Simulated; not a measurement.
Reactions of CH₄O₂Sn (`C[O][Sn][OH]`).

Calculated with an electronic-structure code (gas phase, PBE0-D4/def2-TZVP geometries, no zero-point term in ΔE). CBS: MP2 limit from def2 TZ/QZ plus the TZ coupled-cluster correction, frozen cores. This one scheme is used for every species. Functionals use def2-TZVPP. B3LYP here is the variant with VWN-RPA as its local correlation; programs differ in this. Elements past krypton have def2 core potentials. For Br, Sn outer-core shells are correlated without core-valence functions, which leaves a few kJ/mol of doubt a bond. Scalar relativity is left out up to krypton. One conformer a species, not always the lowest.

```
                                                          reaction  B3LYP-D4 (kJ/mol)  PBE0-D4 (kJ/mol)  CCSD/CBS(def2) (kJ/mol)  B2PLYP (kJ/mol)  CCSD(T)/CBS(def2) (kJ/mol)
                     `C[O][Sn][OH]` + CH₃SH → `C[O][Sn][S]C` + H₂O                -17               -23                      -15               -8                         -18
                     `C[O][Sn][OH]` + H₂O → `[OH][Sn][OH]` + CH₃OH                  0                -2                       -2               -4                           0
            `C[O][Sn][OH]` + `O=COCO` → `COCOC=O` + `[OH][Sn][OH]`                 -2                -3                       -6               -5                          -5
                       `C[O][Sn][OH]` + HBr → `C[O][Sn][Br]` + H₂O                -90               -95                      -92              -86                         -91
                     `C[O][Sn][OH]` + HBr → `[OH][Sn][Br]` + CH₃OH                -75               -82                      -78              -74                         -75
                     `C[O][Sn][OH]` + H₂S → `[OH][Sn][SH]` + CH₃OH                -26               -35                      -26              -25                         -25
`C[O][Sn][OH]` + `CO[SiH](Cl)SC` → `C[O][Sn][S]C` + `CO[SiH](O)Cl`                -69               -65                      -67              -67                         -66
```

Largest T1 diagnostic: 0.018, for `[OH][Sn][OH]`.

Wall-clock times of runs on species here (2 to 13 atoms): PBE0-D4/def2-TZVPP single point (15 runs), 0.2 to 7 s each on 2 to 4 threads, plus one NVIDIA H100 GPU for one of the runs; PBE0-D4/def2-TZVP vibrational analysis (12 runs), 0.8 s to 4.2 min each on 2 to 4 threads. They ran on various AMD EPYC, Arm Neoverse and Intel Xeon processors (where recorded). Some hosts and some GPUs were shared, so the times are rough. The program was a development build.
